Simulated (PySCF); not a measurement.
# Spin-orbit coupling and the fourth ionisation energy along group 16

Two-component X2C-1e calculated with PySCF 2.14: MP2 on generalised Hartree-Fock spinors (GMP2), with spin-orbit coupling off and on (screened by Boettger's factors); no Breit or QED terms. Values in eV; the references (NIST) lie between the lowest levels. Elements whose determinants are no pure J levels are left out.

```tsv
element	configurations	spin-free	with spin-orbit	shift	reference
O (x2c-QZVPPall-2c, 1s2 frozen)	[He] 2s2 2p1 → [He] 2s2	77.517	77.548	0.031	77.413
S (x2c-QZVPPall-2c, [Ne] frozen)	[Ne] 3s2 3p1 → [Ne] 3s2	46.991	47.068	0.077	47.222 ± 0.012 (s)
Te (x2c-QZVPPall-2c, [Ar] 3d10 frozen)	[Kr] 4d10 5s2 5p1 → [Kr] 4d10 5s2	36.682	37.488	0.806	37.416
Po (x2c-QZVPPall-2c, [Kr] 4d10 4f14 frozen)	[Xe] 4f14 5d10 6s2 6p1 → [Xe] 4f14 5d10 6s2	34.753	37.280	2.527	36 ± 1.7 (t)
```

Question: Estimate the missing row, Se (x2c-QZVPPall-2c, [Ne] frozen).

Answer: The calculation gives spin-free 42.460; with spin-orbit 42.840; shift 0.380. The reference value is 42.947.

The largest shift is at Po, 2.527 eV, where spin-orbit coupling lowers the species with more electrons by more than the one with fewer (starting occupations 6p1/2^1 and closed).

What remains against the references is mostly the basis and correlation beyond MP2. References marked (s) are semi-empirical, (t) theoretical.
